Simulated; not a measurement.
One change: `C[Si](F)(Cl)Br` becomes `F[Si](F)(Cl)Br`.

PBE0-D4/def2-TZVP geometries, multiplicity 1.

Scalar relativity is left out up to krypton.

```json
{"property": "size of the dipole moment (ωB97M-V/def2-TZVPP) / D", "`C[Si](F)(Cl)Br`": "2.07"}
{"property": "HOMO energy (PBE/def2-TZVPP) / eV", "`C[Si](F)(Cl)Br`": "-7.48"}
{"property": "HOMO energy (PBE0/def2-TZVPP) / eV", "`C[Si](F)(Cl)Br`": "-8.80"}
{"property": "size of the dipole moment (PBE/def2-TZVPP) / D", "`C[Si](F)(Cl)Br`": "2.03"}
{"property": "HOMO–LUMO gap (PBE0/def2-TZVPP) / eV", "`C[Si](F)(Cl)Br`": "9.03"}
{"property": "ideal-gas entropy at 298 K and 1 bar (rigid rotor, harmonic PBE0-D4/def2-TZVP) / J/(mol·K)", "`C[Si](F)(Cl)Br`": "359"}
```

Problem. What does the change do to each property? (An estimate is asked.)

Solution. The program gave:
```csv
property,`F[Si](F)(Cl)Br`,shift
size of the dipole moment (ωB97M-V/def2-TZVPP) / D,0.73,-1.34
HOMO energy (PBE/def2-TZVPP) / eV,-7.97,-0.49
HOMO energy (PBE0/def2-TZVPP) / eV,-9.33,-0.53
size of the dipole moment (PBE/def2-TZVPP) / D,0.71,-1.32
HOMO–LUMO gap (PBE0/def2-TZVPP) / eV,9.00,-0.03
"ideal-gas entropy at 298 K and 1 bar (rigid rotor, harmonic PBE0-D4/def2-TZVP) / J/(mol·K)",341,-18
```

The zero-point energy changes by -88.8 kJ/mol with -9 modes. Dipoles are sizes alone; their direction can turn.

Spin–orbit coupling is left out; it splits and shifts lone-pair levels of the heavy atoms by tenths of an eV.

Positive LUMOs are unbound, so they and the gaps depend on the basis.

Wall times of runs on species here (5 to 8 atoms): PBE0-D4/def2-TZVPP single point (2 runs), 2.7 to 3.9 s each; B97M-V/def2-TZVPP single point (2 runs), 6.5 to 11 s each; wB97M-V/def2-TZVPP single point (2 runs), 11 to 14 s each; PBE0-D4/def2-TZVP relaxation (2 runs), 21 to 30 s each; PBE0-D4/def2-TZVP vibrational analysis (2 runs), 50 s to 2.5 min each. They ran on 4 threads of Arm Neoverse V1 (where recorded). Some hosts were shared, and the program was a development build.
